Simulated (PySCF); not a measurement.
From MP2 to CCSD(T): MIn along the halogens

MP2 and CCSD(T) in PySCF with def2-SVP on every atom (core potentials on In, I, At), for the lowest determinant that a PBE0 search found; no spin–orbit coupling.

| molecule | state (unpaired electrons) | MP2 Re (Å) | MP2 ωe (cm⁻¹) | MP2 De (eV) | CCSD(T) Re (Å) | CCSD(T) ωe (cm⁻¹) | CCSD(T) De (eV) |
| --- | --- | --- | --- | --- | --- | --- | --- |
| InF | singlet (closed shell) | 1.992 | 580 | 5.32 | 1.996 | 573 | 5.02 |
| InCl | singlet (closed shell) | 2.416 | 343 | 4.26 | 2.423 | 338 | 4.12 |
| InI | singlet (closed shell) | 2.787 | 181 | 3.47 | ? | ? | ? |
| InAt | singlet (closed shell) | 2.878 | 157 | 3.26 | 2.887 | 155 | 3.15 |

Problem. Estimate the CCSD(T) values of InI by adding the mean shift from MP2 to CCSD(T) of the other rows, and compare with the calculation.

Solution. The mean shifts are +0.7 pm, -5 cm⁻¹ and -0.18 eV, which give 2.794 Å, 176 cm⁻¹ and 3.29 eV. CCSD(T)/def2-SVP gives Re = 2.796 Å, ωe = 179 cm⁻¹, De = 3.34 eV.

Problem. What are the mean differences of MP2 from CCSD(T) over the whole series?

Solution. Re -0.7 pm, ωe +4 cm⁻¹, De +0.17 eV.

In a basis of this size CCSD(T) is itself not converged; it tends to give bonds that are too long and too weak.

Correlated steps freeze the inner cores (5 to 9 orbitals); shallow outer-core shells are correlated. Correlated levels converge slowly with the basis: in double zeta they bind strong bonds too weakly, by up to about 1 eV, and carry superposition errors of some tenths. Spin–orbit coupling is left out, which matters for elements this heavy, above all for dissociation energies. Where the molecule has an RHF reference, its open-shell atoms are computed with UHF.
